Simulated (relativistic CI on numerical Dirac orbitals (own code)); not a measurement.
Sensitivity of the levels of Bk XIV to α and to the nuclear radius

Computed by Dirac-Coulomb-Breit CI, KLI orbitals optimised for each configuration, derivatives by finite differences, unscaled Slater integrals, QED left out (own radial code, finite nucleus).

Configuration list (outside the closed core [Xe] 4f14 5d10): 5f²6s²6p², 5f⁴6s², 5f6s²6p³, 5f²6s6p³, 6s²6p³6d, 6s²6p³7s, 6s²6p⁴, 6s6p⁵, 5f²6p⁴, 5f6p⁵. The list is cut by size and lacks configurations that can hold low levels.

With x = (α/α₀)² − 1 an excitation energy changes as ω = ω₀ + qx; K = 2q/ω₀ is the relative enhancement. Terms are leading LS components, so labels can repeat. The field-shift factor is F = δν/δ⟨r²⟩ for the transition from the lowest level.

Lowest level 5f²6s²6p² ³H4.

| Level | ω₀ (cm⁻¹) | q (cm⁻¹) | K | F (GHz/fm²) |
| --- | --- | --- | --- | --- |
| 5f²6s²6p² ³F2 | 9911.7 | 1701 | 0.343 | 0.542 |
| 5f²6s²6p² ³H5 | 19201.3 | 15870 | 1.65 | 3.89 |
| 5f²6s²6p² ³F3 | 25395.4 | 15780 | 1.24 | 4.22 |
| 5f²6s²6p² ³F4 | 25485.1 | 14430 | 1.13 | 4.94 |
| 5f²6s²6p² ³H6 | 33939.6 | 23620 | 1.39 | 6.04 |
| 5f²6s²6p² ³P0 | 36337.4 | 8718 | 0.48 | -1.3 |
| 5f²6s²6p² ³P2 | 40931.7 | 15820 | 0.773 | 4.17 |
| 5f²6s²6p² ³F4 | 46734.9 | 29950 | 1.28 | 9.49 |
| 5f²6s²6p² ³P1 | 47804.7 | 19200 | 0.803 | 2.84 |
| 5f²6s²6p² ³K6 | 53519.6 | 24800 | 0.927 | 6.68 |
| 5f²6s²6p² ³P2 | 63828.8 | 31210 | 0.978 | 8.4 |
| 5f²6s²6p² ³P0 | 95869.5 | 30560 | 0.637 | 7.84 |
| 5f6s²6p³ ³G3 | 102176.7 | -98540 | -1.93 | 68.3 |

At this charge transitions that keep the count of f electrons are usually good to a few per cent. Terms inside the open d or f shell come out 10 to 20 % too wide with unscaled integrals. Levels and lines within the n = 5 or 6 shells can be off by up to 10 % or somewhat more, and those that change n by about 2 %, since core polarisation is missing. Levels that differ in their count of f electrons can be misplaced by several ten thousand cm⁻¹, since the correlation energy of f electrons is missing or only estimated; rates across such gaps can be off by orders of magnitude.
